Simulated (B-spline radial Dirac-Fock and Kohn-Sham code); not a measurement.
**Ra³⁷⁺: scattering cross sections and density moments**

System: radium as Ra³⁷⁺ in the configuration [Kr] 4d10 4f5.

Calculated with a radial atomic solver, using Dirac-Fock orbitals of the configuration average with a finite nucleus.

| Quantity | Value |
| --- | --- |
| Sum of ⟨r⟩ | 11.14 bohr |
| Sum of ⟨r²⟩ | 3.633 bohr² |
| Sum of ⟨1/r⟩ | 674.47 per bohr |
| Langevin diamagnetic susceptibility | -2.88 × 10⁻⁶ cm³/mol |
| Lamb shielding (α²/3)Σ⟨1/r⟩ | 11970 ppm |

Coherent scattering is the Thomson cross section weighted by f₀², without anomalous dispersion; incoherent scattering is Klein-Nishina weighted by S. The Lamb formula is the non-relativistic shielding expression. Electron correlation is left out. A dash stands where the photon energy is too low for the impulse approximation behind that column.

```
hν (keV)  coherent (b)  incoherent (b)  incoherent per electron (b)
       1          1724               –                            –
       2          1707               –                            –
  8.0478          1412               –                            –
      30         454.6           11.58                        0.227
      50         230.7           15.67                        0.307
     200         23.74           18.07                        0.354
     500         4.441           14.09                        0.276
    1000         1.174           10.57                        0.207
```

Incoherent scattering overtakes coherent scattering between 200 and 500 keV.
